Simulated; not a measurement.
Question: Coulomb parameter of the 4f shell of the gadolinium ion Gd+ in the model configuration [Xe] 4f5.5 5d1 6s1 6p1.5, as a second difference U = [E(n + 0.5) + E(n - 0.5) - 2 E(n)] / (0.5)^2 with all orbitals relaxed. "Bare": the charge of the atom changes with n. "Screened": the 6p shell takes up the change at fixed total charge, which measures U(4f,4f) + U(6p,6p) - 2 U(4f,6p). Method: scalar-relativistic Kohn-Sham, PBE, spin-unpolarised, spherical densities, point nucleus; computed with a radial shooting solver on a logarithmic mesh with Libxc functionals. Estimate both.

Answer: U(bare) = 17.977 eV, U(screened by 6p) = 10.317 eV, against the Slater integral F0(4f,4f) = 31.815 eV with frozen orbitals.

Timing: 5 timed runs behind this took 0.21 to 0.23 s of wall time each (median 0.22 s), on one thread (processor not recorded).
